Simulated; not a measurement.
C2H3BZn, SMILES `C#C[BH][ZnH]`, charge 0, multiplicity 1.

(1) Give a relaxed structure at PBE0-D4/def2-TZVP. (Estimate.)

Answers

(1) Computed: 
Cartesian coordinates in Å:
```
C -1.3926 -1.5716 -0.2835
C -0.5001 -0.7660 -0.4500
B 0.5869 0.2498 -0.5924
Zn 0.9929 1.5637 0.9670
H -2.1740 -2.2838 -0.1499
H 1.1918 0.2614 -1.6270
H 1.2951 2.5465 2.1358
```
Point group Cs.

Wall-clock time of a run on this molecule: PBE0-D4/def2-TZVP vibrational analysis, 1.8 min. It ran on 2 threads of Arm Neoverse V2. Shared host; development build.
